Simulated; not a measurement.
Species: C2H2BBr2 (charge -1, singlet). It need not be the lowest isomer of its formula. Whether it binds its extra electron was not tested at this geometry. 
Geometry from a B3LYP-D3(BJ)/def2-TZVP optimisation:
```xyz
7

C     -2.0540    -2.4057     0.6049
C     -1.2172    -1.4257     0.3585
B     -0.3251    -0.3807     0.0957
Br    -0.7960     1.5557     0.3691
Br     1.5423    -0.6816    -0.5889
H     -2.1258    -2.8984     1.5803
H     -2.7437    -2.8050    -0.1461
```
Charge -1, spin multiplicity 1.

Basis-set convergence of Hartree-Fock and CCSD correlation energies (hartree) with the program. Cores are frozen in the correlated levels unless marked. Spin-orbit coupling is left out. The frozen core is the preceding noble-gas configuration, with the filled d and f shells of earlier blocks. Non-relativistic. This anion needs diffuse functions, which these sets lack.

```tsv
basis	functions	E(HF)	E(corr, CCSD)
cc-pVDZ	106	-5246.41575	-0.61957
cc-pVTZ	204	-5246.59754	-0.78757
cc-pVQZ	361	[?]	[?]
```

Task: Some entries are withheld; supply them.

Result: 
- cc-pVQZ, E(HF): -5246.61093
- cc-pVQZ, E(corr, CCSD): -0.84474
